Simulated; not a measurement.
Basis sets compared for [RuCp(C6H5iPr)]+ (C14H17Ru⁺). Charge 1, multiplicity 1. Geometry r2SCAN-D4/def2-SVP. The program on 2 threads of AMD EPYC 7R13 on a shared host and a share (18 GiB) of an NVIDIA H100 80GB HBM3; times are rough, and most runs start from earlier orbitals.

```xyz
32

C     2.657    1.393    1.435
C     2.037    2.330    0.545
C     1.877    1.691   -0.728
C     2.397    0.360   -0.626
C     2.880    0.176    0.712
C    -0.945   -0.642   -0.036
C    -1.111   -1.374   -1.351
C    -2.424   -2.172   -1.300
C    -1.056   -0.467   -2.579
C    -0.350   -1.313    1.077
C    -0.199   -0.669    2.335
C    -0.639    0.671    2.504
C    -1.229    1.358    1.408
C    -1.378    0.706    0.152
Ru    0.737    0.586    0.773
H     2.916    1.575    2.479
H     1.741    3.350    0.792
H     1.438    2.144   -1.619
H     2.428   -0.382   -1.425
H     3.340   -0.731    1.109
H    -0.276   -2.095   -1.414
H    -2.543   -2.761   -2.221
H    -3.290   -1.495   -1.216
H    -2.449   -2.865   -0.446
H    -1.935    0.195   -2.641
H    -1.055   -1.078   -3.494
H    -0.149    0.157   -2.589
H     0.045   -2.324    0.939
H     0.309   -1.185    3.154
H    -0.473    1.189    3.452
H    -1.521    2.406    1.514
H    -1.780    1.268   -0.694
```

In the def2 sets Ru takes a core potential; there is no spin–orbit coupling. Single mean-field runs in def2-TZVP are fitted with def2-universal-jkfit. Another isomer (singlet) lies 0.42 eV lower at PBE0-D4/def2-TZVP; other spin states weren't run for this one.

| level | functions | energy (Eh) | HOMO (eV) | LUMO (eV) | wall time |
| --- | --- | --- | --- | --- | --- |
| PBE-D4/def2-SVP | 312 | -637.4502 | -9.64 | -5.71 | 2.5 s |
| PBE0-D4/def2-SVP | 312 | -637.4772 | -11.16 | -4.59 | 2.4 s |

Q: Estimate the rows for PBE-D4/def2-TZVP (with forces), PBE0-D4/def2-TZVP.

A: 
```tsv
level	functions	energy (Eh)	HOMO (eV)	LUMO (eV)	wall time
PBE-D4/def2-TZVP (with forces)	576	-638.0505	-9.57	-5.68	3.9 s
PBE0-D4/def2-TZVP	576	-638.0707	-11.04	-4.54	3.2 s
```
